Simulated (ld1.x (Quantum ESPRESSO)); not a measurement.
Pseudopotential generation for astatine (At): TM, BP86, fully relativistic.

At, norm-conserving Troullier–Martins (Kleinman–Bylander form), made with ld1.x (Quantum ESPRESSO) 7.5 (BP86, fully relativistic). Core [Xe] 4f14 5d10, reference 6s2 6p3.5 (charge +1.5). Waves: 6p (bound): rc 2.30 bohr; 6d channel at 0.1 Ry: rc 2.40 bohr; 6s (bound): rc 1.80 bohr. Local part: the s channel. Core correction: a·sin(br)/r model core, default radius (core density twice the valence density).

Open shells are filled in proportion to 2j + 1 (rel_dist='average').

All-electron outer shells of the reference configuration (BP86, scalar-relativistic, ld1.x):

```tsv
shell	level (eV)	outermost node (bohr)	outermost maximum (bohr)
6s	-32.62	0.93	1.70
6p	-18.83	1.07	2.11
```

(1) Estimate the cutoffs (Ry, on a coarse ladder) from which the occupation-weighted sum of valence levels, in a spherical-Bessel basis at the reference potential, stays within 10 and 1 mRy of its value at 400 Ry.

(2) Does the potential have ghost states?

(3) Which valence shell sets the plane-wave cutoff?

(4) Tests: 6s2 6p5; 6s2 6p4; 6s2 6p3; 6s1 6p5; 6s2 6p2; 6s2 6p5.3; 6s1 6p6. Which has the largest error in its energy relative to the reference configuration, and how large is it?

Results:

(1) 35 Ry and 55 Ry.

(2) No extra level below or beside the all-electron valence levels (p1/2, p3/2, d3/2, d5/2, s, f tested).

(3) 6s: its level needs 40 Ry to come within 1 mRy, against 30 Ry for 6p.

(4) 6s2 6p2, with -37 meV (all-electron minus pseudo) on +38.70 eV.

The calculation behind this needed 2 s of wall time on one thread (processor not recorded).
